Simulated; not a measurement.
Reaction (redistribution): `C[SiH2]BN` + `[F][GeH2][Br]` → `NBBr` + `C[SiH2][GeH2][F]`

Calculated with an electronic-structure code (gas phase, PBE0-D4/def2-TZVP geometries, no zero-point term in ΔE). CCSD(T)/CBS adds triple-zeta CCSD(T) − MP2 to the extrapolated MP2 energy (def2 sets, frozen cores). DFT in def2-TZVPP. For Br, Ge outer-core shells are correlated without core-valence functions, which leaves a few kJ/mol of doubt a bond. Scalar relativity is left out up to krypton. One conformer a species, not always the lowest.

```json
{"species": "`C[SiH2]BN`", "PBE-QIDH energy (Eh)": "-411.73036"}
{"species": "`[F][GeH2][Br]`", "PBE-QIDH energy (Eh)": "-4751.02414"}
{"species": "`NBBr`", "PBE-QIDH energy (Eh)": "-2654.95879"}
{"species": "`C[SiH2][GeH2][F]`", "PBE-QIDH energy (Eh)": "-2507.80832"}
```

(1) Work out ΔE.

Largest T1 diagnostic among the species: 0.012.

Results:

(1) ΔE = (-2654.95879) + (-2507.80832) − (-411.73036) − (-4751.02414) = -0.01261 Eh = -7.9 kcal/mol. CCSD(T)/CBS gives -8.4 kcal/mol.

In def2-TZVPP, CCSD(T) changes the Hartree–Fock value by −1.7 kcal/mol (the triples alone add −0.1 kcal/mol) and MP2 changes it by −2.4 kcal/mol. At CCSD(T), def2-SVP lies +1.1 kcal/mol from the extrapolated value and def2-TZVPP +0.6 kcal/mol. Leaving LDA and LC-ωPBE aside and taking each functional with its dispersion term where it has one, the values, not all of them listed here, spread over 0.9 kcal/mol, from PBE-D4 to ωB97X-V. LDA lies −1.1 kcal/mol from PBE without D4.

Wall times of runs on species here (5 to 12 atoms): PBE-D4/def2-TZVPP single point (4 runs), 1.6 to 3.8 s each; LC-wPBE/def2-TZVPP single point (2 runs), 2.8 to 3.8 s each; PBE0-D4/def2-TZVP relaxation (4 runs), 11 to 41 s each; PBE0-D4/def2-TZVP vibrational analysis (4 runs), 47 s to 3.2 min each. They ran on 2 to 4 threads of Arm Neoverse V2 (where recorded). Some hosts were shared with other jobs. The program was a development build.
